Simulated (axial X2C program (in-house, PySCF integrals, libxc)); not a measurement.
# Which molecule has these constants?

Computed with an in-house all-electron X2C program for linear molecules (integrals from PySCF), spin-free (one-electron X2C) or two-component (2c: spin–orbit coupling with atomic mean-field Coulomb and Gaunt terms, which also bring small scalar terms), in Dyall basis sets with cores contracted in-house; open shells are unrestricted.

A two-component CCSD(T) calculation in a Dyall 3-zeta basis gave Re = 2.164 Å, ωe = 430.2 cm⁻¹, De = 2.04 eV, Ω = 0.

Problem. Which molecule is it?
A. AtBr
B. BrF
C. IBr
D. BrCl

Solution. D. The others have BrF 1.770 Å and 663.7 cm⁻¹ (Ω = 0); AtBr 2.646 Å and 209.3 cm⁻¹ (Ω = 0); IBr 2.501 Å and 260.1 cm⁻¹ (Ω = 0).

Frozen shells (counts by l): BrCl Br 3s2p1d, Cl 2s1p, 14 electrons correlated; BrF Br 3s2p1d, F 1s, 14 electrons correlated; AtBr At 5s4p3d1f, Br 3s2p1d, 14 electrons correlated; IBr I 4s3p2d, Br 3s2p1d, 14 electrons correlated. Coupled cluster in natural virtuals with an MP2 remainder. Where the outer core of a metal is frozen, bonds come out longer and ionisation energies lower.

Each entry is the lowest single determinant of a limited PBE0 search at one distance. De goes to single-determinant-based atoms at the same level (for ions the charge split of lowest energy) and is withheld (n/a) where an atom does not fit its ground term or J level. Main or longest-lived isotopes.

Run times: 4 timed runs behind this (inputs of 2 atoms) took 36 to 48 s of wall time each, on one thread of Arm Neoverse V1 or Intel Xeon 6975P-C (Granite Rapids). The hosts were shared, so the times are rough.
